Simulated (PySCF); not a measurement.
C2H4N (SMILES [CH]=NC, with the H of the CH group cis to the methyl), doublet (typed; the unrestricted solution is spin-contaminated), at the geometry optimised at the base level. Base run: HF/6-31G, frequencies run with PySCF.

The PySCF input:
```python
from pyscf import gto, scf
from pyscf.hessian import thermo

mol = gto.M(
    atom='''
C     1.29757951   -0.10132748   -0.18581616
N     0.09594280   -0.41938202   -0.33546839
C    -1.03901923    0.26687381    0.29387000
H     1.79915986    0.67222307    0.37717500
H    -1.69590573    0.62118737   -0.48719030
H    -1.58285122   -0.45303423    0.88806891
H    -0.74336422    1.10201994    0.92190206
''',
    basis='6-31g',
    spin=1,
    verbose=3,
)

mf = scf.UHF(mol)
mf.kernel()
hess = mf.Hessian().kernel()
freq = thermo.harmonic_analysis(mf.mol, hess)
print('frequencies / cm-1', freq['freq_wavenumber'].round(1))
th = thermo.thermo(mf, freq['freq_au'], 298.15, 101325)
thermo.dump_thermo(mf.mol, th)
```

Variants of this job, named by their change:

```json
[
 {"change": "base", "lowest frequency (cm⁻¹, imaginary negative)": "177", "highest frequency (cm⁻¹)": "3300", "ZPE (kcal/mol)": "36.40", "G - E (kcal/mol)": "20.45", "S (cal/mol/K)": "63.7", "symmetry number": "1", "outcome": "converged"},
 {"change": "temperature (K) = 600", "lowest frequency (cm⁻¹, imaginary negative)": "177", "highest frequency (cm⁻¹)": "3300", "ZPE (kcal/mol)": "36.40", "G - E (kcal/mol)": "-0.59", "S (cal/mol/K)": "75.2", "symmetry number": "1", "outcome": "converged"},
 {"change": "pressure (Pa) = 1000000", "lowest frequency (cm⁻¹, imaginary negative)": "177", "highest frequency (cm⁻¹)": "3300", "ZPE (kcal/mol)": "36.40", "G - E (kcal/mol)": "21.81", "S (cal/mol/K)": "59.2", "symmetry number": "1", "outcome": "converged"},
 {"change": "geometry = the start, not optimised at this level", "lowest frequency (cm⁻¹, imaginary negative)": "222", "highest frequency (cm⁻¹)": "3205", "ZPE (kcal/mol)": "36.41", "G - E (kcal/mol)": "20.47", "S (cal/mol/K)": "63.9", "symmetry number": "1", "outcome": "converged"},
 {"change": "basis, same geometry = STO-3G", "lowest frequency (cm⁻¹, imaginary negative)": "-", "highest frequency (cm⁻¹)": "-", "ZPE (kcal/mol)": "-", "G - E (kcal/mol)": "-", "S (cal/mol/K)": "-", "symmetry number": "-", "outcome": "not converged"},
 {"change": "basis, same geometry = cc-pVDZ", "lowest frequency (cm⁻¹, imaginary negative)": "-166", "highest frequency (cm⁻¹)": "3372", "ZPE (kcal/mol)": "35.75", "G - E (kcal/mol)": "20.12", "S (cal/mol/K)": "61.5", "symmetry number": "1", "outcome": "converged"},
 {"change": "isotope = D at atom 4", "lowest frequency (cm⁻¹, imaginary negative)": "172", "highest frequency (cm⁻¹)": "3300", "ZPE (kcal/mol)": "34.53", "G - E (kcal/mol)": "-", "S (cal/mol/K)": "-", "symmetry number": "-", "outcome": "converged"},
 {"change": "geometry = optimised, then displaced by 0.05 Å", "lowest frequency (cm⁻¹, imaginary negative)": "252", "highest frequency (cm⁻¹)": "3796", "ZPE (kcal/mol)": "34.12", "G - E (kcal/mol)": "18.17", "S (cal/mol/K)": "64.1", "symmetry number": "1", "outcome": "converged"},
 {"change": "temperature (K) = 100", "lowest frequency (cm⁻¹, imaginary negative)": "177", "highest frequency (cm⁻¹)": "3300", "ZPE (kcal/mol)": "36.40", "G - E (kcal/mol)": "32.05", "S (cal/mol/K)": "51.9", "symmetry number": "1", "outcome": "converged"}
]
```

Harmonic values, unscaled, for an ideal gas; the base geometry was optimised at the base level, and rows that don't name a geometry use it. The cc-pVDZ, start-geometry and displaced rows are not at stationary points of their level, so their frequencies and thermal values are only formal. The imaginary mode in the cc-pVDZ row is left out of its ZPE, G - E and S, which lowers that entropy.

Open shells are given as the SCF converged; they aren't shown to be the lowest states, and a large step between rows can be another state.
